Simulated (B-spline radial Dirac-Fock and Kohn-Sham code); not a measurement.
## Photoelectron lines of Sm³⁺ at 3580 eV

System: samarium as Sm³⁺ in the configuration [Xe] 4f5.

The run's input, task.json:

```json
{"items": [{
  "Z": 62,
  "q": 3,
  "cfg": [[1, 0, 2], [2, 0, 2], [2, 1, 6], [3, 0, 2], [3, 1, 6], [3, 2, 10], [4, 0, 2], [4, 1, 6], [4, 2, 10], [4, 3, 5], [5, 0, 2], [5, 1, 6]],
  "A": 152,
  "rrms": 5.0819,
  "do": ["binding", "quiet", "photo"],
  "hv": [54.9, 74.0, 165.0, 189.0, 208.0, 239.0, 312.0, 496.0, 1930.0, 1950.0, 3580.0, 4080.0, 5070.0, 6110.0, 6930.0, 7110.0, 8770.0, 57600.0, 60700.0, 69000.0, 92600.0, 115000.0, 132000.0, 144000.0]
}]}
```

Run with: `python xray_run.py task.json out`

The computed values come from a radial B-spline solver: independent-particle photoionisation in a Dirac-Hartree-Slater potential with a Latter tail, all multipoles, thresholds from Dirac-Fock ΔSCF. The asymmetry parameter β is from the dipole term alone. Kinetic energies are from the vacuum level. Open shells are spread statistically over j, without multiplet splitting.

The last column is dσ/dΩ = σ/(4π) · [1 + β P₂(cos θ)] at θ = 0° from the polarisation vector of linearly polarised light.

| subshell | electrons | binding (eV) | kinetic (eV) | σ (kb) | β | dσ/dΩ (kb/sr) |
| --- | --- | --- | --- | --- | --- | --- |
| 3s | 2 | 1768.6 | 1811.4 | 16.4 | 1.97 | 3.88 |
| 3p1/2 | 2 | 1584.4 | 1995.6 | 22.0 | 1.60 | 4.55 |
| 3p3/2 | 4 | 1461.7 | 2118.3 | 42.6 | 1.65 | 9.00 |
| 3d3/2 | 4 | 1146.0 | 2434.0 | 32.3 | 1.26 | 5.80 |
| 3d5/2 | 6 | 1120.1 | 2459.9 | ? | ? | ? |
| 4s | 2 | 395.6 | 3184.4 | 4.29 | 1.98 | 1.02 |
| 4p1/2 | 2 | 323.4 | 3256.6 | 4.89 | 1.66 | 1.03 |
| 4p3/2 | 4 | 296.4 | 3283.6 | 9.19 | 1.72 | 1.99 |
| 4d3/2 | 4 | 176.1 | 3403.9 | 5.38 | 1.29 | 0.980 |
| 4d5/2 | 6 | 171.3 | 3408.7 | 7.50 | 1.23 | 1.33 |
| 4f5/2 | 2.14 | 38.81 | 3541.2 | 0.166 | 0.83 | 0.0242 |
| 4f7/2 | 2.86 | 38.24 | 3541.8 | 0.210 | 0.82 | 0.0304 |
| 5s | 2 | 80.67 | 3499.3 | 0.792 | 1.98 | 0.188 |
| 5p1/2 | 2 | 58.06 | 3521.9 | 0.754 | 1.67 | 0.160 |
| 5p3/2 | 4 | 54.07 | 3525.9 | 1.38 | 1.73 | 0.300 |

Task: What are σ and β for 3d5/2?

Result: σ = 45.2 kb, the largest of all subshells and 23 % of the total, and β = 1.21, which gives dσ/dΩ = 7.96 kb/sr.

Run: 11 s of CPU time on 1 thread of Neoverse-N1 (shared host), peak memory 0.40 GiB.
